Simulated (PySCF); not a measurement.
The aim was a calculation of C$_{4}$H$_{12}$Ge, charge +1, doublet, geometry from GFN2-xTB (a state made from the parent by changing its charge; the spin is typed, not shown lowest) with B3LYP/3-21G (PySCF).

Here is a job for PySCF.
```python
from pyscf import gto, scf, dft

mol = gto.Mole()
mol.atom = '''
    Ge    1.220587    0.603514   -0.049335
    C    -0.200956   -0.463597    1.073594
    C    -1.431339   -0.740747    0.282943
    C    -1.305156   -1.849408   -0.741809
    C    -2.149528    0.490035   -0.244666
    H     2.483715    0.536203    0.746309
    H     1.240500   -0.182437   -1.332231
    H     0.660739    1.984513   -0.198040
    H    -0.358440    0.211866    1.915340
    H     0.327602   -1.362662    1.389131
    H    -2.107086   -1.150043    1.071728
    H    -0.711361   -1.502284   -1.592182
    H    -2.279388   -2.134615   -1.132880
    H    -0.821067   -2.730634   -0.327461
    H    -1.600340    0.885421   -1.104927
    H    -2.219877    1.268983    0.511655
    H    -3.151928    0.245530   -0.588106
'''
mol.basis = '3-21g'
mol.charge = 1
mol.spin = 1
mol.verbose = 3
mol.build()

mf = dft.UKS(mol)
mf.xc = 'bl3yp'
mf.kernel()
```

The log (banner, timings and long lists left out):

```
Traceback (most recent call last):
  File "input.py", line 31, in <module>
  File "<string>", line 2, in kernel
  File "site-packages/pyscf/scf/hf.py", line 2089, in scf
  File "site-packages/pyscf/dft/uks.py", line 184, in dump_flags
  File "site-packages/pyscf/dft/rks.py", line 371, in dump_flags
  File "site-packages/pyscf/dft/rks.py", line 403, in do_nlc
  File "site-packages/pyscf/dft/libxc.py", line 364, in is_nlc
  File "site-packages/pyscf/dft/libxc.py", line 1435, in _get_xc
  File "site-packages/pyscf/dft/libxc.py", line 1426, in _get_system_xc
  File "site-packages/pyscf/dft/libxc.py", line 1279, in __init__
  File "site-packages/pyscf/dft/libxc.py", line 686, in parse_xc
  File "site-packages/pyscf/dft/libxc.py", line 637, in parse_token
KeyError: "LibXCFunctional: name 'BL3YP' not found."
```

Question: Find the mistake and give the fix.

Answer: The functional is misspelt as bl3yp. The run stops with an error: `KeyError: "LibXCFunctional: name 'BL3YP' not found."`. Mend: type b3lyp.
```diff
 mf = dft.UKS(mol)
-mf.xc = 'bl3yp'
+mf.xc = 'b3lyp'
 mf.kernel()
```
The mended run converges to -2225.43540 Eh.
